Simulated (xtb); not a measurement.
Someone meant to run GFN2-xTB (xtb 6.7.1) on C6H9FO2 (SMILES C=C(F)C(=O)OC(C)C), singlet, geometry from GFN2-xTB, atoms displaced at random by about 0.06 Å a coordinate.

Input for xtb:
```
$ xtb mol.xyz --gfn 2 --chrg 0 --uhf 0 --opt --cycles 2 --json

# file mol.xyz
18

C      3.12097006     0.03207004    -0.31982943
C      1.79946202    -0.53199480    -0.33585029
F      1.49829142    -1.69048003    -0.58801769
C      0.66823474     0.39506976     0.17367813
O      0.75795262     1.43854420     0.46767078
O     -0.58589172    -0.42681455     0.05135077
C     -1.69167118     0.37102887     0.57914419
C     -2.72259155    -0.73659702     0.97697256
C     -2.24801897     1.20019485    -0.71598302
H      3.97306163    -0.62262641    -0.75690898
H      3.30227125     1.06806957    -0.05357916
H     -1.45760514     1.09389043     1.24184877
H     -2.22066588    -1.27588280     1.75660569
H     -2.91831882    -1.30746467     0.10458532
H     -3.55636626    -0.26057111     1.21157268
H     -3.20513322     1.65991318    -0.39675044
H     -2.40720105     0.49214951    -1.53235260
H     -1.54585576     1.86080140    -0.97140952
```

It wrote (shortened):

```
                             3 F    0.101
     2   6 C    3.895 --     1 C    1.848     3 F    0.987     4 C    0.977
     3   9 F    1.135 --     2 C    0.987     1 C    0.101
     4   6 C    3.933 --     5 O    1.730     6 O    1.144     2 C    0.977
     5   8 O    2.046 --     4 C    1.730     6 O    0.185
     6   8 O    2.326 --     4 C    1.144     7 C    0.919     5 O    0.185
     7   6 C    3.920 --     8 C    1.007     9 C    1.000    12 H    0.960
                             6 O    0.919
     8   6 C    3.991 --     7 C    1.007    13 H    0.985    14 H    0.984
                            15 H    0.983
     9   6 C    3.991 --     7 C    1.000    17 H    0.985    18 H    0.985
                            16 H    0.983
    10   1 H    0.991 --     1 C    0.969
    11   1 H    0.991 --     1 C    0.969
    12   1 H    0.997 --     7 C    0.960
    13   1 H    0.997 --     8 C    0.985
    14   1 H    0.996 --     8 C    0.984
    15   1 H    0.996 --     8 C    0.983
    16   1 H    0.997 --     9 C    0.983
    17   1 H    0.997 --     9 C    0.985
    18   1 H    0.997 --     9 C    0.985
 ---------------------------------------------------------------------------

Topologies differ in total number of bonds
Writing topology from bond orders to xtbtopo.mol

molecular dipole:
                 x           y           z       tot (Debye)
 q only:       -0.318      -0.007      -0.048
   full:       -0.261      -0.020      -0.051       0.678
molecular quadrupole (traceless):
                xx          xy          yy          xz          yz          zz
 q only:       11.027      -0.267      -8.523      -1.957      -2.706      -2.504
  q+dip:       11.617      -1.011     -10.112      -2.073      -2.645      -1.505
   full:       10.882      -1.122     -10.350      -1.856      -3.421      -0.532

optimized geometry written to: xtbopt.xyz

           -------------------------------------------------
          | TOTAL ENERGY              -30.283389809638 Eh   |
          | GRADIENT NORM               0.038799199913 Eh/α |
          | HOMO-LUMO GAP               3.850947515230 eV   |
           -------------------------------------------------

normal termination of xtb
```

Task: Diagnose this run.

Result: --cycles 2 stops the optimiser early. The run doesn't converge: `*** FAILED TO CONVERGE GEOMETRY OPTIMIZATION IN 2 ITERATIONS ***`. Mend: leave the default.
```diff
-$ xtb mol.xyz --gfn 2 --chrg 0 --uhf 0 --opt --cycles 2 --json
+$ xtb mol.xyz --gfn 2 --chrg 0 --uhf 0 --opt --json
```
The mended run converges to -30.28504 Eh.
